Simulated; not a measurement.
Consider the redistribution: `C[Se]B(C)F` + `C[O][Al]([OH])[Cl]` → `C[Se]B(F)Cl` + `C[O][Al]([CH3])[OH]`.

Calculated with an electronic-structure code (gas phase, PBE0-D4/def2-TZVP geometries, no zero-point term in ΔE). CBS: MP2 limit from def2 TZ/QZ plus the TZ coupled-cluster correction, frozen cores. For Se outer-core shells are correlated without core-valence functions, which leaves a few kJ/mol of doubt a bond. Scalar relativity is left out up to krypton. One conformer a species, not always the lowest.

`C[Se]B(C)F`:

Z-matrix (Å, degrees):
```
C
Se 1 1.950
H 1 1.087 2 110.4
H 1 1.088 2 106.4 3 -118.6
H 1 1.087 2 110.4 3 122.7
B 2 1.940 1 101.0 3 -60.3
F 6 1.334 2 114.2 1 179.7
C 6 1.559 2 127.0 1 0.3
H 8 1.096 6 108.9 2 113.7
H 8 1.089 6 115.0 2 -7.7
H 8 1.095 6 109.6 2 -130.5
```

`C[O][Al]([OH])[Cl]`:

Cartesian coordinates in Å:
```
C 0.466 1.619 0.286
O -0.012 0.543 -0.470
Al -0.308 -1.073 -0.188
O -0.906 -2.017 -1.444
Cl 0.063 -1.897 1.699
H 0.712 1.332 1.315
H 1.368 2.029 -0.180
H -0.287 2.412 0.322
H -1.095 -2.948 -1.340
```

`C[Se]B(F)Cl`:

Cartesian coordinates in Å:
```
C -1.134 0.546 -0.431
Se -0.345 0.066 1.284
B 1.341 -0.659 0.699
F 2.177 -1.104 1.618
Cl 1.828 -0.761 -0.982
H -2.110 0.972 -0.208
H -0.511 1.282 -0.932
H -1.246 -0.342 -1.048
```

`C[O][Al]([CH3])[OH]`:

```xyz
12

C     1.782   -0.354   -1.014
O     0.494   -0.858   -0.830
Al   -0.846   -0.383    0.083
C    -0.846    1.189    1.218
O    -2.236   -1.346   -0.021
H     1.952   -0.120   -2.070
H     1.967    0.560   -0.434
H     2.528   -1.098   -0.713
H    -0.624    2.094    0.645
H    -1.814    1.327    1.704
H    -0.084    1.115    2.000
H    -2.273   -2.128   -0.569
```

```csv
species,CCSD/def2-SVP energy (Eh)
`C[Se]B(C)F`,-2603.66762
`C[O][Al]([OH])[Cl]`,-891.88917
`C[Se]B(F)Cl`,-3023.44906
`C[O][Al]([CH3])[OH]`,-472.07904
```

Problem. Work out ΔE.

Solution. ΔE = (-3023.44906) + (-472.07904) − (-2603.66762) − (-891.88917) = 0.02869 Eh = +75.3 kJ/mol. CCSD(T)/CBS gives +81.6 kJ/mol.

Largest T1 diagnostic among the species: 0.012.

From r2SCAN to r2SCAN0 (25 % exact exchange), in def2-TZVPP and without D4, ΔE moves by +3.9 kJ/mol. At CCSD(T), def2-SVP lies −9.3 kJ/mol from the extrapolated value and def2-TZVPP −1.5 kJ/mol. Leaving LDA and LC-ωPBE aside and taking each functional with its dispersion term where it has one, the values, not all of them listed here, spread over 17.0 kJ/mol, from PBE-D4 to BHLYP-D4.

Wall-clock times of runs on species here (8 to 12 atoms): LC-wPBE/def2-TZVPP single point, 1.8 s; PBE-D4/def2-TZVPP single point (4 runs), 1.4 to 4.6 s each; BHLYP-D4/def2-TZVPP single point (4 runs), 1.9 to 6.5 s each; CCSD(T)/def2-SVP single point (4 runs), 2.3 to 19 s each; CCSD(T)/def2-TZVPP single point (4 runs), 51 s to 8.1 min each; PBE0-D4/def2-TZVP vibrational analysis (4 runs), 79 s to 5.4 min each. They ran on 4 threads of various Arm Neoverse and Intel Xeon processors (where recorded). Some hosts were shared, and the program was a development build.
